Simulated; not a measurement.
Vertical singlet–triplet gap (eV) of eight compounds of closed-shell metals: PBE beside PBE0, computed with an electronic-structure code for isolated molecules in the bases named; differences from unrounded values. The eight are the first of their class met in an unordered collection, after screening for sound electronic states; none was chosen by its value. Functionals give these values as differences of separate SCF runs (ΔSCF), EOM-CCSD as a root; each molecule has one DFT geometry for both levels.

```csv
molecule,basis,PBE0,PBE,difference
"Al(Cl)(Me)(vinyl) (C3H6AlCl), SMILES C=[CH][Al]([CH3])[Cl]",def2-SVPD,3.89,4.05,0.16
"GaClBr2, SMILES [Cl][Ga]([Br])[Br]",def2-SVPD,5.02,___,___
"C2H6SZn, SMILES [SH][Zn][CH2]C",def2-SVPD,5.13,___,___
"Al(Br)(Me)(OH) (CH4AlBrO), SMILES [CH3][Al]([OH])[Br]",def2-SVPD,6.25,5.69,-0.56
"Al(Me)(OH)(PH2) (CH₆AlOP), SMILES [Al]([OH])([PH2])[CH3]",def2-SVPD,4.78,4.56,-0.22
"Ga(H)2(Cl)(MeCN) (C2H5ClGaN), SMILES CC#N.[Cl][GaH2] (of its parts, which are bonded in the computed structure), neutral, multiplicity 1",def2-SVPD,5.84,5.23,-0.61
"FH3OSiZn, SMILES [F][Zn][O][SiH3]",def2-SVPD,5.46,4.87,-0.59
"Ga(F)(OH)2(OH2) (FGaH4O3), SMILES O.[OH][Ga]([OH])[F] (of its parts, which are bonded in the computed structure), neutral, multiplicity 1",def2-SVPD,6.38,___,___
```

### Question
Fill in the missing entries. (Estimate from the structure and the level; the computed values follow.)

### Answer

- C2H6SZn, SMILES [SH][Zn][CH2]C, PBE: 4.77
- C2H6SZn, SMILES [SH][Zn][CH2]C, difference: -0.36
- GaClBr2, SMILES [Cl][Ga]([Br])[Br], PBE: 4.42
- GaClBr2, SMILES [Cl][Ga]([Br])[Br], difference: -0.60
- Ga(F)(OH)2(OH2) (FGaH4O3), SMILES O.[OH][Ga]([OH])[F] (of its parts, which are bonded in the computed structure), neutral, multiplicity 1, PBE: 5.64
- Ga(F)(OH)2(OH2) (FGaH4O3), SMILES O.[OH][Ga]([OH])[F] (of its parts, which are bonded in the computed structure), neutral, multiplicity 1, difference: -0.75

PBE lies below PBE0 in 7 and above it in 1 of the eight; the mean signed difference is -0.44 and the largest -0.75 eV.
